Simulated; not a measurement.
The tantalum ion Ta+, configuration [Xe] 4f14 5d3 6s1 (the NIST ground configuration). All-electron calculation, scalar-relativistic Kohn-Sham, LDA (Slater exchange, Perdew-Wang correlation), spin-unpolarised, spherical densities, point nucleus. Program: a radial shooting solver on a logarithmic mesh with Libxc functionals.

Normalised radial functions P(r) = r R(r), r in bohr:

r	4p	4d
0.003051	0.0274	0.0003
0.004269	0.0477	0.0009
0.005927	0.0808	0.0021
0.008228	0.1345	0.0051
0.01151	0.2197	0.0123
0.01598	0.3387	0.0284
0.02219	0.4863	0.0635
0.03105	0.6276	0.1374
0.0431	0.6644	0.2708
0.05983	0.4676	0.4811
0.08372	-0.0587	0.7413
0.1162	-0.7101	0.8938
0.1626	-0.9531	0.6833
0.2258	-0.2714	-0.0372
0.3134	0.9762	-0.9922
0.4386	1.6664	-1.5309
0.6088	1.2702	-1.2910
0.8451	0.5284	-0.6777
1.183	0.1098	-0.2084
1.642	0.0106	-0.0359
2.279	0.0004	-0.0029
3.189	0.0000	-0.0001
4.427	0.0000	0.0000
6.195	0.0000	0.0000
8.6	0.0000	0.0000
11.94	0.0000	0.0000
16.71	0.0000	0.0000
23.19	0.0000	0.0000

4p: eigenvalue -407.51 eV, 2 radial nodes at r = 0.0812, 0.243 bohr, <r> = 0.488 bohr, 90 % of the charge inside 0.710 bohr. 4d: eigenvalue -229.30 eV, 1 radial node at r = 0.223 bohr, <r> = 0.523 bohr, 90 % of the charge inside 0.786 bohr.

Time and hardware: the run behind this took 0.21 s on one thread (processor not recorded).
